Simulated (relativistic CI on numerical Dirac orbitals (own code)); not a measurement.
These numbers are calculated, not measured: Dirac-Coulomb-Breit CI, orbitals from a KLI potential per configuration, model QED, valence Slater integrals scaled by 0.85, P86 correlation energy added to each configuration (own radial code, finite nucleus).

CI space (outside the closed core [Xe] 4f14 5d10): 6s²6p⁶, 6s²6p⁵6d, 6s²6p⁵6f, 6s²6p⁵5f, 6s²6p⁵7s, 6s²6p⁵7p, 6s6p⁶6d, 6s²6p⁵8s, 6s²6p⁵7d, 6s²6p⁵8p, 6s6p⁶6f, 6s²6p⁵5g, 6s²6p⁵9s, 6s²6p⁵8d, 6s²6p⁵7f, 6s²6p⁵9p, 6s6p⁶5f, 6s6p⁶7p, 6s6p⁶7s, 6s6p⁶8s, 6s6p⁶7d, 6p⁶5f², 6p⁵5f²6d, 6p⁵5f²6f, 6p⁵5f³, 6p⁵5f²7s, 6p⁵5f²7p, 6p⁶6d², 6p⁵6d³, 6p⁵6d²6f, 6p⁵5f6d², 6p⁵6d²7s, 6p⁵6d²7p. Double excitations out of closed p, d and f shells are left out; levels of such configurations are missing from the list, as are those of other unlisted configurations, and high levels can miss mixing partners. These lack a partner that the ground configuration has and come out too high: 6s²6p⁵8s, 6s²6p⁵7d, 6s²6p⁵8p, 6s²6p⁵5g, 6s²6p⁵9s.

Correlation outside the listed configurations is missing or only estimated: errors of thousands of cm⁻¹ between configurations and terms are usual at this charge. Rates and lifetimes follow the computed energies and can be off by large factors. The fine structure of a lone outer electron comes out too small, for d and f at times inverted, and misplaced configurations move strength between like terms.

Outline of the computed level scheme of Ac IV. Lowest level of each configuration: 6s²6p⁶ ¹S0 at 0.0000 eV; 6s²6p⁵6d ³P°0 at 17.5667 eV; 6s²6p⁵5f ³D1 at 18.8363 eV; 6s²6p⁵7s ³P°2 at 20.3646 eV; 6s²6p⁵7p ³S1 at 24.4943 eV; 6s²6p⁵7d ³P°0 at 31.2914 eV; 6s²6p⁵8s ³P°2 at 31.4874 eV.

Some strong electric-dipole decays among the lowest 45 levels: 6s²6p⁵7s ³P°1 → 6s²6p⁶ ¹S0 (2.7e+10 s⁻¹); 6s²6p⁵6d ³D°1 → 6s²6p⁶ ¹S0 (2.6e+10 s⁻¹); 6s²6p⁵6d ¹P°1 → 6s²6p⁶ ¹S0 (2.0e+10 s⁻¹); 6s²6p⁵8s ¹P°1 → 6s²6p⁶ ¹S0 (2.4e+09 s⁻¹); 6s²6p⁵7d ³P°0 → 6s²6p⁵7p ³S1 (1.6e+09 s⁻¹); 6s²6p⁵7d ³F°3 → 6s²6p⁵7p ³D2 (1.3e+09 s⁻¹); 6s²6p⁵7d ³F°4 → 6s²6p⁵7p ³D3 (1.2e+09 s⁻¹); 6s²6p⁵7d ³P°1 → 6s²6p⁵7p ³S1 (1.0e+09 s⁻¹).

Rates of lines that live on the mixing of spin multiplicities can be off by large factors.

LS names give the leading component of a level, which can be under half, so a name can repeat, a term be missing and a line seem to break the LS rules.

Cost: the calculation behind this took 10 s of wall time on one thread of Intel Xeon Platinum 8259CL (Skylake/Cascade Lake). The host was shared with other jobs.
